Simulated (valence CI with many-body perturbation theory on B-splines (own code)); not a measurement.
# Level structure of Hs⁹⁵⁺

Calculated by configuration interaction combined with many-body perturbation theory (CI+MBPT): three valence electrons over a frozen Dirac-Fock core [Ne], a basis of 11 s, 11 p, 10 d, 8 f, 5 g, 2 h functions for each j, with the one-electron correlation potential Σ1, the two-electron term Σ2, the three-electron term Σ3, Breit, model QED; selected CI, second order for the rest, scaled by the run's own slope (own B-spline code, finite nucleus).

The last digits are not significant, and no measured levels were compared; by estimate large intervals hold to a few tenths of a per cent, small ones and those within an open d or f shell to about a per cent.

Levels 1 to 45 of 179, with energies above the lowest level, (3s^2 3p1/2) J=1/2. "Leading %" is the weight of the configuration and term that name the level; weights of strongly mixed levels are sums over their largest components and can fall short, so below about 35 % the name and the second component can differ from the true leading terms, or belong to a minority configuration. In the jj column 3d3/2^4 stands for four electrons in 3d with j = 3/2. Lifetimes count E1, E2, E3, M1 and M2 decay at the calculated energies, and are blank where another channel may lead or the interval is too uncertain; long ones can be off by a factor of two.

```tsv
No.	Configuration	Term	J	E (× 10³ cm⁻¹)	Leading %	Lifetime	g	Leading jj
1	3s2 3p	2P°	1/2	0.00	100		0.617	3s^2 3p1/2 (100 %)
2	3s 3p2	4P	1/2	2554.1	46	9.54 ps	1.985	3s 3p1/2^2 (100 %)
3	3s2 3p	2P°	3/2	19870	99	8.02 ps	1.302	3s^2 3p3/2 (99 %)
4	3s 3p2	4P	3/2	21978	84	1.14 ps	1.565	3s 3p1/2 3p3/2 (98 %)
5	3s 3p2	2D	5/2	22228	65	19.8 ps	1.300	3s 3p1/2 3p3/2 (100 %)
6	3s2 3d	2D	3/2	22404	35	78.0 fs	0.959	3s 3p1/2 3p3/2 (64 %)
7	3s 3p2	2P	1/2	22627	67	7.83 fs	1.297	3s 3p1/2 3p3/2 (100 %)
8	3s2 3d	2D	3/2	23044	62	5.35 fs	0.842	3s^2 3d3/2 (62 %)
9	3s 3p 3d	4F°	3/2	24699	67	7.99 ps	0.574	3s 3p1/2 3d3/2 (94 %)
10	3s 3p 3d	2F°	5/2	24970	38	11.3 ps	0.982	3s 3p1/2 3d3/2 (100 %)
11	3p3	2P°	3/2	25012	31	144 fs	1.167	3p1/2^2 3p3/2 (62 %)
12	3s 3p 3d	4D°	1/2	25370	52	10.3 fs	0.413	3s 3p1/2 3d3/2 (100 %)
13	3s 3p 3d	2P°	3/2	25576	20	5.43 fs	1.244	3s 3p1/2 3d3/2 (69 %)
14	3s2 3d	2D	5/2	26569	99	403 fs	1.171	3s^2 3d5/2 (99 %)
15	3p2 3d	2D	3/2	27763	44	2.52 ps	0.765	3p1/2^2 3d3/2 (99 %)
16	3s 3p 3d	4P°	5/2	28725	38	414 fs	1.335	3s 3p1/2 3d5/2 (100 %)
17	3s 3p 3d	2F°	7/2	28937	42	466 fs	1.207	3s 3p1/2 3d5/2 (100 %)
18	3s 3p 3d	2F°	5/2	29078	49	428 fs	1.016	3s 3p1/2 3d5/2 (100 %)
19	3s 3p 3d	2P°	3/2	29110	40	220 fs	1.113	3s 3p1/2 3d5/2 (99 %)
20	3p2 3d	2D	5/2	31748	37	414 fs	1.172	3p1/2^2 3d5/2 (99 %)
21	3s 3p2	4P	5/2	41995	65	32.3 fs	1.428	3s 3p3/2^2 (100 %)
22	3s 3p2	2S	1/2	42497	67	10.7 fs	1.940	3s 3p3/2^2 (100 %)
23	3s 3p2	2P	3/2	42589	57	5.26 fs	1.172	3s 3p3/2^2 (100 %)
24	3p3	2D°	5/2	44591	41	29.1 fs	1.190	3s 3p3/2 3d3/2 (58 %)
25	3p3	4S°	3/2	44743	32	12.8 fs	1.397	3p1/2 3p3/2^2 (58 %)
26	3s 3p 3d	4P°	1/2	44867	79	13.2 fs	2.127	3s 3p3/2 3d3/2 (94 %)
27	3s 3p 3d	4D°	3/2	44903	30	6.16 fs	1.223	3s 3p3/2 3d3/2 (68 %)
28	3s 3p 3d	2F°	7/2	44956	48	14.1 fs	1.176	3s 3p3/2 3d3/2 (100 %)
29	3p3	2P°	1/2	44994	63	9.97 fs	0.598	3p1/2 3p3/2^2 (63 %)
30	3p3	2D°	5/2	45037	35	6.72 fs	1.097	3s 3p3/2 3d3/2 (64 %)
31	3s 3p 3d	2D°	3/2	45388	53	4.60 fs	1.014	3s 3p3/2 3d3/2 (89 %)
32	3s 3p 3d	2F°	5/2	45526	47	3.78 fs	1.003	3s 3p3/2 3d3/2 (77 %)
33	3s 3p 3d	2P°	1/2	45653	48	3.58 fs	0.611	3s 3p3/2 3d3/2 (70 %)
34	3p2 3d	2F	5/2	47218	43	23.4 fs	0.941	3p1/2 3p3/2 3d3/2 (85 %)
35	3p2 3d	4F	3/2	47349	40	13.1 fs	0.850	3p1/2 3p3/2 3d3/2 (96 %)
36	3p2 3d	4D	1/2	47399	80	10.4 fs	0.161	3p1/2 3p3/2 3d3/2 (99 %)
37	3p2 3d	2G	7/2	47461	58	11.4 fs	0.981	3p1/2 3p3/2 3d3/2 (99 %)
38	3s 3d2	4F	3/2	47689	39	7.24 fs	0.793	3s 3d3/2^2 (58 %)
39	3p2 3d	4F	5/2	47743	25	8.19 fs	1.070	3p1/2 3p3/2 3d3/2 (71 %)
40	3p2 3d	2P	1/2	47800	25	11.1 fs	1.718	3p1/2 3p3/2 3d3/2 (70 %)
41	3s 3d2	4F	3/2	48019	29	4.69 fs	0.881	3p1/2 3p3/2 3d3/2 (62 %)
42	3s 3d2	4F	5/2	48201	22	3.93 fs	1.049	3s 3d3/2^2 (57 %)
43	3s 3p 3d	4F°	9/2	48332	100	13.9 ps	1.301	3s 3p3/2 3d5/2 (100 %)
44	3s 3d2	4P	1/2	48429	35	4.04 fs	1.958	3s 3d3/2^2 (70 %)
45	3s 3p 3d	2D°	5/2	48619	44	53.1 fs	1.327	3s 3p3/2 3d5/2 (100 %)
```

The ionisation energy to 3s2 1S_0 of the next ion comes out as 17711 eV (NIST: 17700 ± 400 eV (theoretical)). All 179 levels together are meant to be complete up to 81233 × 10³ cm⁻¹.

Cost: the run behind this took 89 s on one thread of Arm Neoverse V1. The host was shared with other jobs, which can slow a run.
